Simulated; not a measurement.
Reactions of C$_{2}$H$_{9}$BSn (`C[B](C)[SnH3]`).

Gas-phase electronic energies from the program, PBE0-D4/def2-TZVP geometries. CCSD(T)/CBS adds triple-zeta CCSD(T) − MP2 to the extrapolated MP2 energy (def2 sets, frozen cores). This one scheme is used for every species. Double bonds are as drawn, so ΔE can hold a change between cis and trans. Functionals use def2-TZVPP. No spin–orbit coupling; open shells (•) take unrestricted orbitals. def2 core potentials past Kr. For Ge, Sn outer-core shells are correlated without core-valence functions, which leaves a few kJ/mol of doubt a bond. Scalar relativity is left out up to krypton. Each species was taken in one conformer, which may not be the lowest.

```
                                                               reaction  CCSD/CBS(def2) (kcal/mol)  ωB97M-V (kcal/mol)  CCSD(T)/CBS(def2) (kcal/mol)
                                       `C[B](C)[SnH3]` → `CC[BH][SnH3]`                       14.4                14.9                          14.6
                    `C[B](C)[SnH3]` + SiH₄ → `C[B]([SiH3])[SnH3]` + CH₄                        4.2                 5.1                           3.8
`C[B](C)[SnH3]` + `N[CH](F)[GeH3]` → `C[B](C)[GeH3]` + `N[CH](F)[SnH3]`                        2.2                 1.8                           2.1
                      `C[B](C)[SnH3]` + `O=CO` → `CB(C)OC=O` + `[SnH4]`                      -27.1               -29.2                         -26.7
         `C[B](C)[SnH3]` + `N/C=C/C=O` → `N/C=[CH]/[SnH3]` + `CB(C)C=O`                        7.4                 8.3                           7.8
                     `C[B](C)[SnH3]` + `CCC` → `C[CH](C)[SnH3]` + `CBC`                        5.7                 5.6                           5.5
                                  `C[B](C)[SnH3]` → `B[CH2][SnH2][CH3]`                        0.4                 2.0                          -0.4
                            `C[B](C)[SnH3]` + BH₃ → `BB(C)C` + `[SnH4]`                        1.7                -0.5                           2.1
    `C[B](C)[SnH3]` + `O[SiH2][SiH3]` → `[SiH3][SiH2][O][SnH3]` + `CBC`                      -10.6               -10.1                         -10.1
                                 `C[B](C)[SnH3]` → `C[B]C`• + `[SnH3]`•                       74.9                74.0                          77.0
```

Largest T1 diagnostic: 0.016, for `O=CO`.

Wall times of runs on species here (4 to 14 atoms): PBE0-D4/def2-TZVPP single point (24 runs), 0.25 to 8 s each on 2 to 4 threads; B97M-V/def2-TZVPP single point (16 runs), 1 to 15 s each on 2 to 4 threads; wB97M-V/def2-TZVPP single point (24 runs), 0.9 to 20 s each on 2 to 4 threads; PBE0-D4/def2-TZVP relaxation (24 runs), 0.85 s to 3.5 min each on 2 to 4 threads; PBE0-D4/def2-TZVP vibrational analysis (16 runs), 1.7 s to 4.7 min each on 2 to 4 threads; CCSD(T)/def2-TZVPP single point (24 runs), 0.55 s to 6 min each on 2 to 4 threads, plus one NVIDIA H100 GPU for 2 of the runs. They ran on various AMD EPYC, Arm Neoverse and Intel Xeon processors (where recorded). Some hosts and some GPUs were shared, so the times are rough. The program was a development build.
